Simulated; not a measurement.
The numbers below are computed, except where a source is named.
Isoelectronic series with 5 electrons, all held in the configuration [He] 2s2 2p1, which need not be the ground one along the series. Code: a radial shooting solver on a logarithmic mesh with Libxc functionals. Model: Dirac Kohn-Sham, BLYP, spin-unpolarised, spherical densities, point nucleus; open shells fill j = l - 1/2 first. Total energies (hartree) and mean radii <r> (bohr):

| ion | E (hartree) | 2p1/2 | 2s1/2 | 1s1/2 |
|---|---|---|---|---|
| Ra83+ | -11906.2685 | 0.04723 | 0.05839 | 0.01451 |
| Cm91+ | -14657.5086 | 0.04093 | 0.05118 | 0.01274 |
| Rf99+ | -17916.4789 | 0.03530 | 0.04476 | 0.01116 |
| Cn107+ | -21852.5455 | 0.03010 | 0.03888 | 0.009687 |

Cost: 4 timed runs behind this needed 0.03 s of wall time each, on one thread (processor not recorded).
